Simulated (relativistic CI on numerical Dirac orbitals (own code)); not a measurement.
## Pa¹⁶⁺: q coefficients and field-shift factors

Method of calculation: Dirac-Coulomb-Breit CI, orbitals from a KLI potential per configuration, derivatives by finite differences, unscaled Slater integrals, QED left out (own radial code, finite nucleus).

CI space (outside the closed core [Kr] 4d10 4f14): 5s2 5p6 5d7, 5s2 5p6 5d6 5f, 5s2 5p5 5d8, 5s2 5p6 5d6 6s, 5s2 5p4 5d9, 5s2 5p6 5d5 6s2, 5s 5p6 5d8, 5s2 5p6 5d6 6d. Levels of other configurations are missing.

With x = (α/α₀)² − 1 an excitation energy changes as ω = ω₀ + qx; K = 2q/ω₀ is the relative enhancement. Terms are leading LS components, so labels can repeat. The field-shift factor is F = δν/δ⟨r²⟩ for the transition from the lowest level.

Lowest level 5s2 5p6 5d7 4F_9/2.

```
              Level  ω₀ (cm⁻¹)  q (cm⁻¹)       K  F (GHz/fm²)
 5s2 5p6 5d7 2P_3/2      18856    -622.7  -0.066       -0.163
 5s2 5p6 5d7 2D_5/2      28759      4279   0.298         1.66
 5s2 5p6 5d7 4F_7/2      61180     66680    2.18         7.69
 5s2 5p6 5d7 4F_3/2      76049     67020    1.76         8.86
 5s2 5p6 5d7 2G_9/2      76612     63530    1.66         7.67
 5s2 5p6 5d7 4P_5/2      79425     68740    1.73         9.28
 5s2 5p6 5d7 4P_1/2      82830     65940    1.59         7.56
5s2 5p6 5d7 2H_11/2      92236     64720     1.4         8.25
 5s2 5p6 5d7 2G_7/2      98786     68960     1.4         9.37
 5s2 5p6 5d7 2F_5/2     108233     61910    1.14         9.66
 5s2 5p6 5d7 2D_3/2     133257     81750    1.23         12.7
 5s2 5p6 5d7 4F_5/2     137355    129800    1.89         15.6
 5s2 5p6 5d7 2P_3/2     143714    118500    1.65         14.2
```

At this charge energies of transitions that change n are usually good to better than 1 %, and those within a shell (Δn = 0) to a few per cent. Terms inside the open d or f shell come out 10 to 20 % too wide with unscaled integrals.
